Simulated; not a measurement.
**One elementary step**

Start structure (CH$_{8}$F$_{2}$OSi$_{2}$, singlet), relaxed at PBE0-D4/def2-TZVP:

```xyz
14
angstrom
Si -0.4150 -0.0433 -0.8823
Si 0.9908 -1.2696 0.5372
F -1.0456 -1.0432 -1.9581
F -1.6842 0.5578 -0.0915
C 0.3837 1.3606 -1.7808
H -0.9860 0.3168 3.2417
O -1.1657 -0.3414 2.5672
H 1.6338 -0.3815 1.5372
H 0.3059 -2.4192 1.1700
H 2.0658 -1.7876 -0.3605
H -0.3377 1.8511 -2.4395
H 1.2181 1.0022 -2.3884
H 0.7691 2.1019 -1.0765
H -1.7330 0.0954 1.9242
```

The step: CH₆F₂Si₂ ([CH3][Si]([F])([F])[SiH3]) + H₂O → CH₄F₂OSi ([CH3][Si]([OH])([F])[F]) + SiH₄; bonds formed: Si1–O7, Si2–H6; bonds broken: Si1–Si2, H6–O7. Computed with an electronic-structure code (basis: def2-TZVPP and def2-QZVPP); correlated methods freeze the cores. Extrapolation: Hartree–Fock as exp(−7.88 √X), correlation as X^−2.97. Energies below are by CCSD(T) at an estimated basis limit (MP2 extrapolated from triple and quadruple zeta, plus CCSD(T) − MP2 in triple zeta).

Problem. What are the electronic barrier and the energy of the step, from the start structure to the end structure? (Judge from chemistry; the value comes from the calculation.)

Solution. The calculation gives: Barrier 1.745 eV; step energy -1.297 eV (downhill); reverse barrier, their difference, 3.042 eV. Barrier and step energy count from the start structure, the reverse barrier from the end structure.

The saddle point: One imaginary mode of 595i cm⁻¹.
| pair | start (Å) | saddle (Å) | end (Å) |
| --- | --- | --- | --- |
| Si1–O7 | 3.54 | 1.80 | 1.62 |
| Si2–H6 | 3.71 | 2.10 | 1.49 |
| Si1–Si2 | 2.34 | 2.80 | 4.18 |
| H6–O7 | 0.96 | 1.06 | 3.33 |

Zero-point energy (harmonic, PBE0-D4): ZPE is 2.496 eV at the start and 2.408 eV at the saddle, so the barrier goes from 1.745 to 1.656 eV.

The T1 diagnostic stays at or below 0.013.

Labels in which every atom is bracketed show which atoms are joined, not bond orders.

For scale, one of the runs: CCSD(T)/def2-TZVPP, 320 basis functions, launched by `dft run in.yaml --threads 4 --pin off --events-out ev --progress --plain --max-ram 41984MiB --backend cuda --devices 0, --max-vram 37GiB`. Hardware: 4 CPU threads of an AMD EPYC 7R13 and a share of one NVIDIA H100, shared host. Wall time 4.5 s; peak host memory 0.86 GiB.
